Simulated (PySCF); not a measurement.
These 2 structures share the formula C6H9BFN. Method used: PBE0-D3(BJ)/def2-SVP geometry optimisation, gas phase in PySCF. Energies are electronic, without zero-point or thermal terms, for one conformer each. No frequencies were run at this level. Point groups hold within 0.08 Å.

Question: Rank from lowest to highest electronic energy at this level (kJ/mol).
A. `[F:1][CH2:2][BH2-:3][n+:4]1[cH:5][cH:6][cH:7][cH:8][cH:9]1` with F1–C2–B3–N4 -68°, C2–B3–N4–C5 43°
B. `[BH3-:1][NH2+:2][c:3]1[cH:4][cH:5][cH:6][cH:7][c:8]1[F:9]` with B1–N2–C3–C4 -65°

Answer: A (0.0), B (16.4).

As drawn, the higher has an N–H bond, which the lower lacks.

```tsv
SMILES	E (Eh)	E rel (kJ/mol)	dipole (D)	point group	A, B, C (MHz)
FC[BH2-][n+]1ccccc1	-412.73992	0.0	6.40	C1	3714, 1033, 836.3
[BH3-][NH2+]c1ccccc1F	-412.73367	16.4	5.41	C1	2467, 1473, 987.2
```

Question: How do the relative energies change in single points at wB97X-D/def2-SVPD (no added dispersion term) on the same geometries?

Answer: 
```tsv
SMILES	PBE0-D3(BJ)/def2-SVP (kJ/mol)	wB97X-D/def2-SVPD (kJ/mol)	shift
FC[BH2-][n+]1ccccc1	0.0	0.0	0.0
[BH3-][NH2+]c1ccccc1F	16.4	25.5	+9.1
```

Each column counts from its own lowest isomer. The order is unchanged; the largest shift is 9.1 kJ/mol.

Wall-clock times with 18 atoms in the input: TDDFT wB97X-D/def2-SVPD (2 runs), 2.7 to 8.9 min each; PBE0-D3(BJ)/def2-SVP geometry optimisation (2 runs), 5.6 to 8 min each. They ran on one thread of Arm Neoverse V1 (where recorded). This isn't a like-for-like benchmark. Some hosts were shared, so the times are rough.
